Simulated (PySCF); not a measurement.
Ge8H8 cubane: computed shieldings and shifts

Ge8H8 cubane, Ge8H8, point group Oh.

Geometry:
| atom | x (Å) | y (Å) | z (Å) |
| --- | --- | --- | --- |
| Ge1 | -1.740 | -1.178 | 0.458 |
| H2 | -2.984 | -2.028 | 0.786 |
| Ge3 | -0.029 | -0.461 | 2.102 |
| H4 | -0.052 | -0.800 | 3.607 |
| Ge5 | 1.765 | -1.113 | 0.513 |
| H6 | 3.037 | -1.906 | 0.874 |
| Ge7 | 0.050 | -1.831 | -1.131 |
| H8 | 0.094 | -3.140 | -1.945 |
| Ge9 | 0.025 | 0.456 | -2.094 |
| H10 | 0.042 | 0.795 | -3.599 |
| Ge11 | -1.766 | 1.110 | -0.506 |
| H12 | -3.040 | 1.903 | -0.868 |
| Ge13 | -0.055 | 1.827 | 1.141 |
| H14 | -0.102 | 3.137 | 1.954 |
| Ge15 | 1.737 | 1.174 | -0.449 |
| H16 | 2.984 | 2.020 | -0.779 |

GIAO calculations in PySCF on the PBE0-D3(BJ)/def2-SVP structure: isolated species, non-relativistic, equivalent atoms averaged; basis pcSseg-1 (pcSseg-2 on Ge).

Problem. Give the isotropic shieldings (ppm) with PBE0.

Solution. 
| atoms | environment | PBE0 |
| --- | --- | --- |
| Ge1/Ge3/Ge5/Ge7/Ge9/Ge11/Ge13/Ge15 | germanium bonded to 3 Ge, H | 1364 |
| H2/H4/H6/H8/H10/H12/H14/H16 | hydrogen on a germanium bonded to 3 Ge | 24.57 |
| HOMO–LUMO gap (eV) | – | 4.59 |

Problem. And the chemical shifts, against references computed in the same way?

Solution. 
```json
{"atoms": "H2/H4/H6/H8/H10/H12/H14/H16", "nucleus, reference": "$^{1}$H, TMS", "PBE0": "6.70"}
```

Relativistic effects, spin–orbit coupling among them, are left out; they matter for Ge and for the light atoms bonded to it.

Cost: the PBE0/pcSseg-1 Ge:pcSseg-2 NMR shielding run behind this (16 atoms in its input) took 4.5 min on 2 threads of Intel Xeon 6975P-C, with a peak memory of 6.2 GiB. The host was shared with other jobs.
